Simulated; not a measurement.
Ideal-gas functions of C2H2BFO2 (`OB(F)C1=CO1`) at 298.15 K and 1 bar, from a frequency run at PBE0-D4/def2-TZVP.

Molar mass 87.85 g/mol, point group Cs (symmetry number 1), electronic degeneracy 1, moments of inertia 62.608, 212.403, 275.011 u Å². Harmonic wavenumbers (cm⁻¹, unscaled): 101, 124, 131, 265, 418, 470, 475, 628, 734, 910, 982, 1098, 1297, 1362, 1424, 1862, 3224, 3880.

Use S(trans) = R[1.5 ln M + 2.5 ln T − 1.1517]; rotational temperatures θ = 24.2544 K / I; S(rot) = R[ln(√π/σ · √(T³/θAθBθC)) + 1.5]; for each mode x = 1.438777 ν̃/T, S = R[x/(eˣ − 1) − ln(1 − e⁻ˣ)] and H = RT x/(eˣ − 1); 1 cm⁻¹ = 0.0119627 kJ/mol; R = 8.31446 J/(mol·K).

By hand: the entropy, in J/(mol·K).

Translation 164.7. Rotation: θ = 0.3874, 0.1142, 0.0882 K, giving 111.3. Vibration, mode by mode: 14.37, 12.71, 12.26, 6.81, 3.76, 3.09, 3.03, 1.69, 1.12, 0.56, 0.42, 0.26, 0.12, 0.09, 0.07, 0.01, 0.00, 0.00, in all 60.4. Electronic 0.0. Sum 336.4 J/(mol·K).

By hand: H − E and G − E in kJ/mol, counted from the electronic energy.

Zero-point energy ½ × 19385 × 0.0119627 = 115.9; thermal vibration 9.8; translation, rotation and pV give 4 RT = 9.9. H − E = 135.6 kJ/mol, and G − E = 135.6 − 298.15 × 336.4/1000 = 35.3 kJ/mol.

Vibration gives 18 % of the entropy, 39.3 J/(mol·K) of it from the modes under 150 cm⁻¹: soft modes count most, and the harmonic formula is weakest for them. The sum counts one conformer and one mirror image; others add a mixing term.

Wall-clock times of runs on this molecule (8 atoms): PBE0-D4/def2-TZVP relaxation, 55 s; PBE0-D4/def2-TZVP vibrational analysis, 2.8 min. They ran on 2 threads of Arm Neoverse V1. The hosts were shared with other jobs. The program was a development build.
